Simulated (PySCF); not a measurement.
## Finite-field polarisability of S⁻ (sulfur, charge -1)

[Ne] 3s2 3p5, 2P determinant. All numbers are calculated (PySCF 2.14, the non-relativistic Hamiltonian (point nucleus), in dyall-av2z (13s9p2d, 50 functions)). Frozen: [Ne]. Energy changes in a uniform field (μhartree):

| axis | F (au) | HF | MP2 | CCSD | CCSD(T) |
| --- | --- | --- | --- | --- | --- |
| x | 0.0028 | -99.132 | -102.327 | -103.416 | -104.234 |
| x | 0.0056 | -396.663 | -409.478 | -413.854 | -417.129 |
| y | 0.0024 | -103.790 | -110.825 | -112.492 | -114.635 |
| y | 0.0048 | -415.388 | -443.527 | -450.229 | -458.803 |

By symmetry the remaining axis equals y.

**Question.** Derive α along x at CCSD(T) from the two fields.

**Answer.** With ΔE = −αF²/2 − γF⁴/24, α = −(16 ΔE(F) − ΔE(2F))/(6F²) = 26.59 bohr³.

**Question.** And the mean polarisability at each level?

**Answer.** The components xx, yy, zz at CCSD(T) are 26.59, 39.80, 39.80, the third axis being equal by symmetry to one of the two computed. Means: HF 32.45, MP2 34.35, CCSD 34.83, CCSD(T) 35.39 bohr³.

The polarisability of an anion needs two sets of diffuse s and p functions; this basis lacks them, so these values show the method and not the converged property.

A double-zeta set is small for polarisabilities.
